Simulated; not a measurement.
Reactions of C3H9NSi, SMILES `CC(C)=N[SiH3]`.

Computed with an electronic-structure code on PBE0-D4/def2-TZVP structures; ΔE is electronic, products minus reactants. CBS: MP2 limit from def2 TZ/QZ plus the TZ coupled-cluster correction, frozen cores. This one scheme is used for every species, atoms too. Double bonds are as drawn, so ΔE can hold a change between cis and trans. DFT in def2-TZVPP. No spin–orbit coupling; open shells (•) take unrestricted orbitals. Spin–orbit coupling would lower the free atoms: a little for C, Si. Each species was taken in one conformer, which may not be the lowest.

```tsv
reaction	ωB97M-V (kJ/mol)	B2PLYP (kJ/mol)	MP2/CBS(def2) (kJ/mol)	PBE0-D4 (kJ/mol)
`CC(C)=N[SiH3]` → `CC(C)[Si]N`	-12	3	-8	-8
`CC(C)=N[SiH3]` + `N[SiH](N)N` → `CN[SiH](N)N` + `C/C=N\[SiH3]`	62	59	68	60
`CC(C)=N[SiH3]` + `C=C[Si](N)(O)F` → `C=C[Si](N)(F)O[SiH3]` + `CC(C)=N`	-74	-77	-74	-69
`CC(C)=N[SiH3]` → `C/C=N\[SiH3]` + `[CH2]` (triplet)	460	445	471	454
`CC(C)=N[SiH3]` → `C/N=C(\C)[SiH3]`	92	92	95	89
`CC(C)=N[SiH3]` + `OBN[SiH3]` → `OBN([SiH3])[SiH3]` + `CC(C)=N`	-19	-17	-21	-17
`CC(C)=N[SiH3]` → `CC([SiH3])C=N`	62	65	62	60
`CC(C)=N[SiH3]` → 3 C• + 9 H• + N• + Si•	5275	5210	5295	5269
`CC(C)=N[SiH3]` → `C=CCN[SiH3]`	41	41	38	43
`CC(C)=N[SiH3]` + `F/C=C\CF` → `F/C=C(\[SiH3])CF` + `CC(C)=N`	25	28	27	24
```

Q: Give the CCSD(T)/CBS values in the same order. (Estimate.)

A: the program gave: -8, 63, -77, 457, 90, -22, 59, 5253, 36, 25 kJ/mol.

Largest T1 diagnostic: 0.013, for `C/C=N\[SiH3]`.

Wall times of runs on species here (3 to 15 atoms): PBE0-D4/def2-TZVPP single point (16 runs), 0.5 to 7 s each on 2 to 4 threads, plus one NVIDIA H100 GPU for one of the runs; CCSD(T)/def2-TZVPP single point (16 runs), 1 s to 6.5 min each on 2 to 4 threads, plus one NVIDIA H100 GPU for one of the runs. They ran on various AMD EPYC, Arm Neoverse and Intel Xeon processors (where recorded). Some hosts and some GPUs were shared, and the program was a development build.
